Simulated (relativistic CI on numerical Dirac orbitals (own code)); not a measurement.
## Md IV: what numerical and physical settings do to a radial Dirac CI calculation

Reference input:

```
atom Md  Z=101  charge=3  electrons=98
nucleus A=258  rms_radius_fm=5.8921
hamiltonian dirac-coulomb  breit=on  qed=on  c_scale=1
orbitals kli  potential=per-configuration
slater_scale 1
correlation none
mixing on
grid step=0.0125 r_max=80.9
scf mixing=0.4 start=green max_iterations=150 tolerance=2e-08 node_fill=0.05
configurations
  [Rn] 5f12
  [Rn] 5f11 7s
  [Rn] 5f11 7p
end
```

Computed lowest total energy -35700.14074 Ha, first excitation 4387.5 cm⁻¹, 39 SCF steps. Runs with settings changed; * marks those that are bad on purpose:

```tsv
Changed	Outcome	Lowest level	ΔE (Ha)	First excitation (cm⁻¹)	SCF steps	Message
iteration limit 20	converged	5f¹² ³H6	0	4387.5	39	
grid step 0.03, Breit term off, SCF mixing 0.9	converged	5f¹² ³H6	-53.2	4304.4	40	
node fill of the KLI weights 0, SCF mixing 0.7, start potential bare	converged	5f¹² ³H6	0.0235	4415.8	44	
Breit term off	converged	5f¹² ³H6	-53.2	4304.4	39	
node fill of the KLI weights 5 *	converged	5f¹² ³H6	1.18	3788.0	40	
iteration limit 2 *	not converged				2	SCF of 1s2 2s2 2p6 3s2 3p6 3d10 4s2 4p6 4d10 4f14 5s2 5p6 5d10 5f12 6s2 6p6 did not converge
```

With so few configurations and no correlation, terms lie too far apart (by 10 to 50 % near neutrality), their order can be wrong, and levels of other configurations are missing.
